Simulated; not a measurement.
Input (B3LYP/def2-TZVPD):

Input:
```yaml
crystal:
  periodic: [false, false, false]
  atoms:
    - {symbol: Zn, position_ang: [-0.04728173, -0.00765725, 0.00429104]}
    - {symbol: H, position_ang: [0.95090284, -1.33051051, 0.01937606]}
    - {symbol: H, position_ang: [0.46754920, 1.56022813, -0.14810737]}
basis:
  gaussian:
    orbitals: def2-TZVPD
hamiltonian:
  xc: {name: B3LYP}
total_charge: -1
magnetization: {spin_polarized: true, initial_magnetization: 1}
output: {forces: true}
```

End of the output:

```
integrals: 0.02 GiB planned
575 factors; integrals over basis functions are off by at most 6.5e-4 eV
mean field: 0.25 GiB planned
mean field evaluation 1: about -48449.8140 eV, gradient 3.9e1 eV
mean field evaluation 2: about -48443.5851 eV, gradient 8.2e1 eV
mean field evaluation 4: about -48452.7690 eV, gradient 8.9e-1 eV
mean field evaluation 8: about -48452.8160 eV, gradient 5.1e-2 eV
mean field evaluation 16: about -48452.8161 eV, gradient 5.0e-5 eV
mean field evaluation 32: about -48452.0974 eV, gradient 7.0e-1 eV
mean field -48452.81608820 eV, -1780.6081487428 hartree, gradient 7.5e-6 eV, S^2 0.751290; 4 other end points of the search recorded, 0 dependent functions left out
the calculation of the forces begins
reference -48452.81629152 eV, -1780.6081562150 hartree; 17, 16 occupied and 52, 53 virtual orbitals, 575 factors
Total energy: -48452.81629152 eV, -1780.6081562150 hartree
Atom 0 at    -0.047282    -0.007657     0.004291 Å, force     0.306176     0.049585    -0.027787 eV/Å
Atom 1 at     0.950903    -1.330511     0.019376 Å, force    -0.160591     0.020082     0.011294 eV/Å
Atom 2 at     0.467549     1.560228    -0.148107 Å, force    -0.145585    -0.069667     0.016493 eV/Å
Dipole moment:     0.027740     0.004493    -0.002518 e Å
```

The spin state was set by rule; other spins were not relaxed.
